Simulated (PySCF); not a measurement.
Method: PySCF 2.14.0, delta-SCF UKS SCAN, pcX-2 on the ionised atom, pcseg-1 elsewhere, spin-free X2C. Geometries: PBE0-D3(BJ)/def2-SVP; isolated species, one conformer each. Values against the vacuum level.

Task: Rank by computed C 1s binding energy, lowest first.
A. C3 in `[SiH3:1][SiH2:2][c:3]1[cH:4][cH:5][cH:6][o:7]1`
B. C4 in `[CH3:1][c:2]1[s:3][cH:4][p:5][c:6]1[N:7]([CH3:8])[CH3:9]`
C. C4 in `[CH2:1]=[CH:2][S:3]([CH3:4])(=[O:5])=[O:6]`
D. Carbon in `C[SiH2]B(F)F`
E. C5 in `[CH3:1][CH:2]([CH3:3])[O:4][C@H:5]1[CH2:6][S:7][BH:8][S:9]1`

Result: B (290.10 eV), D (290.58 eV), A (291.06 eV), C (291.72 eV), E (292.89 eV).

From the lowest up, the atoms are bonded to: S (aromatic in the SMILES), H and P (aromatic in the SMILES) (290.10); 3 H and Si (290.58); O (aromatic in the SMILES), C (aromatic in the SMILES) and Si (291.06); S and 3 H (291.72); O, S, C and H (292.89).

Task: Order these sites by rising S 1s binding energy.
A. Sulfur in `Cc1scpc1N(C)C`
B. S9 in `[CH3:1][CH:2]([CH3:3])[O:4][C@H:5]1[CH2:6][S:7][BH:8][S:9]1`
C. Sulfur in `C=CS(C)(=O)=O`

Result: B (2476.52 eV), A (2477.62 eV), C (2482.71 eV).

The highest is bonded to 2 O (double bond) and 2 C, the lowest to C and B; the range is 6.19 eV.

Time and hardware: 5 timed runs behind this (inputs of 10 to 20 atoms) took 34 s to 8.1 min of wall time each (median 90 s), on one thread of Arm Neoverse N1 or Arm Neoverse V2 (where recorded). Some hosts were shared with other jobs.
